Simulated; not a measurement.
The roentgenium ion Rg3+, 108 electrons, occupied as [Rn] 5f14 6d(3/2: 4, 5/2: 2) 7s2 (not the ground configuration). Method: Dirac Kohn-Sham, relativistic LDA (MacDonald-Vosko exchange, VWN5 correlation), spin-unpolarised, spherical densities, finite nucleus; Fermi nuclear charge, rms radius 6.05 fm (estimated from 0.836 A^(1/3) + 0.57 fm); computed with a radial shooting solver on a logarithmic mesh with Libxc functionals.

Unscreened Slater integrals over Kohn-Sham orbitals (eV). Large and small components are both included.

| integral | value |
|---|---|
| F0(7s1/2,7s1/2) | 11.223 |
| F0(7s1/2,6d5/2) | 12.445 |
| G2(7s1/2,6d5/2) | 4.5063 |
| F0(7s1/2,6d3/2) | 12.644 |
| G2(7s1/2,6d3/2) | 4.0167 |
| F0(7s1/2,6p3/2) | 13.304 |
| G1(7s1/2,6p3/2) | 2.0871 |
| F0(6d5/2,6d5/2) | 14.742 |
| F2(6d5/2,6d5/2) | 7.9477 |
| F4(6d5/2,6d5/2) | 5.3663 |
| F0(6d5/2,6d3/2) | 15.147 |
| F2(6d5/2,6d3/2) | 8.1395 |
| G2(6d5/2,6d3/2) | 8.0977 |
| G4(6d5/2,6d3/2) | 5.4729 |
| F0(6d5/2,6p3/2) | 16.581 |
| F2(6d5/2,6p3/2) | 8.4033 |
| G1(6d5/2,6p3/2) | 9.7632 |
| G3(6d5/2,6p3/2) | 6.1640 |
| F0(6d3/2,6d3/2) | 15.599 |
| F2(6d3/2,6d3/2) | 8.4062 |
| F0(6d3/2,6p3/2) | 17.221 |
| F2(6d3/2,6p3/2) | 8.9636 |
| G1(6d3/2,6p3/2) | 10.877 |
| G3(6d3/2,6p3/2) | 6.8532 |
| F0(6p3/2,6p3/2) | 19.652 |
| F2(6p3/2,6p3/2) | 10.792 |

Cost: the calculation behind this took 0.18 s of wall time on one thread (processor not recorded).
